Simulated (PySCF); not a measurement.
C2H6AlF, triplet, at a GFN2-xTB geometry (such geometries of metal compounds can be far from the true shape) (a higher spin typed on purpose: for a closed-shell molecule this is an excited state); PySCF with PBE0/6-31G*, COSMO(chloroform).

Here is a job for PySCF.
```python
from pyscf import gto, scf, dft, solvent

mol = gto.M(
    atom='''
Al   -0.458079   -0.244740   -0.508913
C     1.696030   -0.320001   -0.400343
H     2.033863   -1.318595   -0.154083
H     2.078922    0.417593    0.296125
H     1.964489   -0.056772   -1.418724
C    -0.322960   -0.695152    1.597389
H    -1.370593   -0.676469    1.881245
H     0.227980    0.073667    2.127578
H     0.105641   -1.676881    1.753837
F    -0.813744    1.390000   -0.561376
''',
    basis='6-31g*',
    charge=0,
    spin=2,
    verbose=4,
)

mf = dft.UKS(mol)
mf.xc = 'pbe0'
mf = mf.PCM()
mf.with_solvent.method = 'COSMO'
mf.with_solvent.eps = 4.7113
mf.kernel()
```

The log (banner, timings and long lists left out):

```
PySCF version 2.14.0

[INPUT] verbose = 4
[INPUT] num. atoms = 10
[INPUT] num. electrons = 40
[INPUT] charge = 0
[INPUT] spin (= nelec alpha-beta = 2S) = 2
[INPUT] symmetry False subgroup None
[INPUT] Mole.unit = angstrom
[INPUT] Symbol           X                Y                Z      unit          X                Y                Z       unit  Magmom
[INPUT]  1 Al    -0.458079000000  -0.244740000000  -0.508913000000 AA   -0.865643853415  -0.462491571726  -0.961706191231 Bohr   0.0
[INPUT]  2 C      1.696030000000  -0.320001000000  -0.400343000000 AA    3.205032199046  -0.604714249587  -0.756538625887 Bohr   0.0
[INPUT]  3 H      2.033863000000  -1.318595000000  -0.154083000000 AA    3.843444044886  -2.491783419221  -0.291174670451 Bohr   0.0
[INPUT]  4 H      2.078922000000   0.417593000000   0.296125000000 AA    3.928593214333   0.789136401535   0.559595148637 Bohr   0.0
[INPUT]  5 H      1.964489000000  -0.056772000000  -1.418724000000 AA    3.712346184721  -0.107283531544  -2.680999806347 Bohr   0.0
[INPUT]  6 C     -0.322960000000  -0.695152000000   1.597389000000 AA   -0.610305949190  -1.313646894944   3.018627724393 Bohr   0.0
[INPUT]  7 H     -1.370593000000  -0.676469000000   1.881245000000 AA   -2.590045398246  -1.278341141758   3.555037823207 Bohr   0.0
[INPUT]  8 H      0.227980000000   0.073667000000   2.127578000000 AA    0.430819761878   0.139210454418   4.020539728650 Bohr   0.0
[INPUT]  9 H      0.105641000000  -1.676881000000   1.753837000000 AA    0.199632557525  -3.168845833487   3.314271597129 Bohr   0.0
[INPUT] 10 F     -0.813744000000   1.390000000000  -0.561376000000 AA   -1.537753295508   2.626719313145  -1.060846892904 Bohr   0.0

nuclear repulsion = 151.013473930874
number of shells = 38
number of NR pGTOs = 156
number of NR cGTOs = 72
basis = 6-31g*
ecp = {}

******** <class 'pyscf.solvent._attach_solvent.PCMUKS'> ********
method = PCMUKS
initial guess = minao
damping factor = 0
level_shift factor = 0
DIIS = <class 'pyscf.scf.diis.CDIIS'>
diis_start_cycle = 1
diis_space = 8
diis_damp = 0
SCF conv_tol = 1e-09
SCF conv_tol_grad = None
SCF max_cycles = 50
direct_scf = True
direct_scf_tol = 1e-13
number electrons alpha = 21  beta = 19
XC library pyscf.dft.libxc version 7.1.2
    S. Lehtola, C. Steigemann, M. J. T. Oliveira, and M. A. L. Marques,  SoftwareX 7, 1–5 (2018)
XC functionals = pbe0
    C. Adamo and V. Barone,  J. Chem. Phys. 110, 6158 (1999)
    M. Ernzerhof and G. E. Scuseria,  J. Chem. Phys. 110, 5029 (1999)
radial grids:
    Treutler-Ahlrichs [JCP 102, 346 (1995); DOI:10.1063/1.469408] (M4) radial grids

becke partition: Becke, JCP 88, 2547 (1988); DOI:10.1063/1.454033
pruning grids: <function nwchem_prune>
grids dens level: 3
symmetrized grids: False
atomic radii adjust function: <function treutler_atomic_radii_adjust>
small_rho_cutoff = 0
******** <class 'pyscf.solvent.pcm.PCM'> (In testing) ********

WARN: PCM is an experimental feature. It is still in testing.
Features and APIs may be changed in the future.

lebedev_order = 29 (302 grids per sphere)
eps = 4.7113
frozen = False
Set gradient conv threshold to 3.16228e-05
tot grids = 120528
PCM E_diel = -0.000439212177767902
Solvent Energy = -0.000439212177767902
init E= -421.585728630121

PCM E_diel = -0.0109321627263653
Solvent Energy = -0.0109321627263653
cycle= 1 E= -421.640711813185  delta_E= -0.055  |g|= 0.479  |ddm|= 1.79
PCM E_diel = -0.00237440760236422
Solvent Energy = -0.00237440760236422
cycle= 2 E= -421.50426058184  delta_E= 0.136  |g|= 0.808  |ddm|= 0.94
PCM E_diel = -0.00629616416613957
Solvent Energy = -0.00629616416613957
cycle= 3 E= -421.727953219931  delta_E= -0.224  |g|= 0.0735  |ddm|= 0.603
PCM E_diel = -0.00579480091450208
Solvent Energy = -0.00579480091450208
cycle= 4 E= -421.730364841711  delta_E= -0.00241  |g|= 0.0261  |ddm|= 0.0813
PCM E_diel = -0.00575944527892776
Solvent Energy = -0.00575944527892776
cycle= 5 E= -421.730777754349  delta_E= -0.000413  |g|= 0.00195  |ddm|= 0.028
PCM E_diel = -0.00575132122041301
Solvent Energy = -0.00575132122041301
cycle= 6 E= -421.730785307889  delta_E= -7.55e-06  |g|= 0.000532  |ddm|= 0.00635
PCM E_diel = -0.00574642785888699
Solvent Energy = -0.00574642785888699
cycle= 7 E= -421.73078571591  delta_E= -4.08e-07  |g|= 0.00015  |ddm|= 0.00155
PCM E_diel = -0.00574582065176936
Solvent Energy = -0.00574582065176936
cycle= 8 E= -421.730785740841  delta_E= -2.49e-08  |g|= 4.51e-05  |ddm|= 0.000363
PCM E_diel = -0.00574611723724654
Solvent Energy = -0.00574611723724654
cycle= 9 E= -421.730785742668  delta_E= -1.83e-09  |g|= 1.96e-05  |ddm|= 9.07e-05
PCM E_diel = -0.00574618717110941
Solvent Energy = -0.00574618717110941
cycle= 10 E= -421.730785742883  delta_E= -2.15e-10  |g|= 1.16e-05  |ddm|= 3.13e-05
PCM E_diel = -0.00574621780258394
Solvent Energy = -0.00574621780258394
Extra cycle  E= -421.730785742801  delta_E= 8.16e-11  |g|= 1.72e-05  |ddm|= 2.66e-05
converged SCF energy = -421.730785742801  <S^2> = 2.0084645  2S+1 = 3.0056377
```
